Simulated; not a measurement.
All-electron atom: Yb III in [Kr] 4d10 4f14 5s2 5p5 6p1 (not the ground configuration). All-electron calculation, Dirac Kohn-Sham, PBE, spin-unpolarised, spherical densities, point nucleus; open shells fill j = l - 1/2 first. Program: a radial shooting solver on a logarithmic mesh with Libxc functionals.

Unscreened Slater integrals over Kohn-Sham orbitals (eV). Large and small components are both included. Empty in this configuration: 6p3/2.

F0(6p1/2,6p1/2): 6.6512
F0(6p1/2,4f7/2): 8.7345
G4(6p1/2,4f7/2): 0.29124
F0(6p1/2,4f5/2): 8.7449
G2(6p1/2,4f5/2): 0.31627
F0(6p1/2,5p3/2): 8.3172
G2(6p1/2,5p3/2): 0.55347
F0(6p1/2,6p3/2): 6.4626
G2(6p1/2,6p3/2): 3.5099
F0(4f7/2,4f7/2): 33.256
F2(4f7/2,4f7/2): 15.388
F4(4f7/2,4f7/2): 9.5758
F6(4f7/2,4f7/2): 6.8674
F0(4f7/2,4f5/2): 33.592
F2(4f7/2,4f5/2): 15.565
F4(4f7/2,4f5/2): 9.6900
G2(4f7/2,4f5/2): 15.520
G4(4f7/2,4f5/2): 9.6631
G6(4f7/2,4f5/2): 6.9315
F0(4f7/2,5p3/2): 20.430
F2(4f7/2,5p3/2): 6.8149
G2(4f7/2,5p3/2): 3.6073
G4(4f7/2,5p3/2): 2.7506
F0(4f7/2,6p3/2): 8.3001
F2(4f7/2,6p3/2): 1.0564
G2(4f7/2,6p3/2): 0.29405
G4(4f7/2,6p3/2): 0.26352
F0(4f5/2,4f5/2): 33.936
F2(4f5/2,4f5/2): 15.749
F4(4f5/2,4f5/2): 9.8095
F0(4f5/2,5p3/2): 20.513
F2(4f5/2,5p3/2): 6.7445
G2(4f5/2,5p3/2): 3.4905
G4(4f5/2,5p3/2): 2.6756
F0(4f5/2,6p3/2): 8.3096
F2(4f5/2,6p3/2): 1.0336
G2(4f5/2,6p3/2): 0.28599
G4(4f5/2,6p3/2): 0.25637
F0(5p3/2,5p3/2): 16.985
F2(5p3/2,5p3/2): 9.1426
F0(5p3/2,6p3/2): 7.9199
F2(5p3/2,6p3/2): 1.9353
G0(5p3/2,6p3/2): 0.39316
G2(5p3/2,6p3/2): 0.52991
F0(6p3/2,6p3/2): 6.2957
F2(6p3/2,6p3/2): 3.4648

Cost: the run behind this took 0.26 s on one thread (processor not recorded).
